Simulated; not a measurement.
A geometry optimisation was started from the structure below. Al(Me)(OiPr) (intended: SMILES [CH3][Al][O]C(C)C), positions of O6 and C8 exchanged.

```xyz
16

Al     0.5489     0.1332     1.8691
C     -0.1092     1.4384     3.2992
H     -0.5576     0.9160     4.1472
H     -0.8528     2.1442     2.9195
H      0.7294     2.0252     3.6863
O     -0.5335    -1.7554    -1.3100
C     -0.2867    -0.2735    -1.0443
C      0.0953    -0.0908     0.2932
C      0.7923     0.2816    -1.9704
H     -1.2217     0.2842    -1.2042
H      0.3799    -2.3185    -1.1277
H     -0.8501    -1.9098    -2.3389
H     -1.3076    -2.1271    -0.6417
H      0.9524     1.3369    -1.7614
H      1.7272    -0.2523    -1.8047
H      0.4935     0.1679    -3.0110
```
Charge 0, spin multiplicity 2.

**Question.** What does the optimisation end at, by PBE/def2-TZVP, unrestricted?

**Answer.** After 99 energy evaluations the energy has fallen by 1014.1 kJ/mol and it rearranges, SMILES CC[CH][Al]([CH3])[OH]. Against the start: No longer counted as bonds: O6–C7 (1.53 → 4.49 Å), O6–H11 (1.09 → 3.09 Å), O6–H13 (1.09 → 5.05 Å). Newly counted as bonds: Al1–O6 (3.85 → 1.73 Å), C7–H13 (2.15 → 1.11 Å), C8–H11 (2.66 → 1.10 Å). The end point (C1): not proven a minimum (small imaginary modes left: 34i cm⁻¹).

Final geometry:
```xyz
16

Al    -0.6973    -0.8388     0.9568
C     -0.1356     0.5945     2.1810
H      0.0215     0.2212     3.2046
H     -0.9083     1.3787     2.2420
H      0.7928     1.0856     1.8546
O     -1.6187    -2.1746     1.5500
C      0.3346    -0.1185    -1.9253
C     -0.3845    -0.9876    -0.9482
C      1.0075     1.1325    -1.3594
H     -0.3748     0.1762    -2.7272
H     -0.8248    -1.8794    -1.4199
H     -1.8491    -2.2322     2.4874
H      1.0879    -0.7305    -2.4638
H      0.2758     1.7882    -0.8634
H      1.7756     0.8680    -0.6171
H      1.4970     1.7169    -2.1520
```

Another start of this set ends 5.59 kJ/mol lower at this level (the intended structure, SMILES [CH3][Al][O]C(C)C; C1). At the end point <S²> = 0.75. On the way the run lingered on a plateau 370.8 kJ/mol above its end. Bonds are judged by distance (1.2 times the sum of covalent radii, 1.32 for bridging hydrogen, 1.5 where pieces are held stiffly; atoms across a flat four-ring of two O, N, S or halogen bridges, and doubly bridged s-block atoms, are not joined).
